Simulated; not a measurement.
Species: Fm LXXXVII. Configuration: [He] 2s2 2p5 3s2 3p2 4f1 (not the ground configuration). Method: Dirac Kohn-Sham, LDA (Slater exchange, Perdew-Zunger correlation), spin-unpolarised, spherical densities, finite nucleus; open shells fill j = l - 1/2 first; Fermi nuclear charge, rms radius 5.89 fm (estimated from 0.836 A^(1/3) + 0.57 fm); computed with a radial shooting solver on a logarithmic mesh with Libxc functionals.

Normalised radial functions P(r) = r R(r) (large component), r in bohr:

```
   r/bohr * 2s1/2, o 3d3/2 (the largest magnitude, 4.54, reaches the edge; | marks zero, & curves that meet)
 0.001745                             o           *
 0.001952                             o           *
 0.002183                             o            *
 0.002461                             o             *
 0.002753                             o             *
 0.003079                             o             *
 0.003444                             o              *
 0.003852                             o              *
 0.004343                             o              *
 0.004858                             o              *
 0.005434                             o              *
 0.006078                             o             *
 0.006798                             o             *
 0.007665                             o            *
 0.008573                             o          *
 0.009589                             o        *
  0.01073                             |o     *
    0.012                             |o   *
  0.01353                             |o*
  0.01513                           * |o
  0.01692                        *    | o
  0.01893                    *        | o
  0.02117                 *           |  o
  0.02368             *               |   o
   0.0267         *                   |   o
  0.02986      *                      |     o
   0.0334    *                        |      o
  0.03736   *                         |       o
  0.04179  *                          |         o
  0.04712   *                         |          o
   0.0527    *                        |            o
  0.05895      *                      |              o
  0.06593         *                   |               o
  0.07375             *               |                 o
  0.08315                *            |                 o
    0.093                    *        |                  o
    0.104                      *      |                 o
   0.1164                         *   |                o
   0.1301                          *  |               o
   0.1467                            *|            o
   0.1641                            *|          o
   0.1836                             *       o
   0.2053                             *     o
   0.2297                             *   o
   0.2569                             * o
   0.2896                             *o
    0.324                             *o
   0.3624                             &
   0.4053                             &
   0.4533                             &
   0.5111                             &
   0.5717                             &
   0.6395                             &
```

2s1/2: eigenvalue -36136 eV, 1 radial node at r = 0.0144 bohr, <r> = 0.0489 bohr, 90 % of the charge inside 0.0778 bohr. 3d3/2 (empty): eigenvalue -12304.2 eV, 0 radial nodes, <r> = 0.108 bohr, 90 % of the charge inside 0.166 bohr.

The run behind this took 0.08 s (wall time) on one thread (processor not recorded).
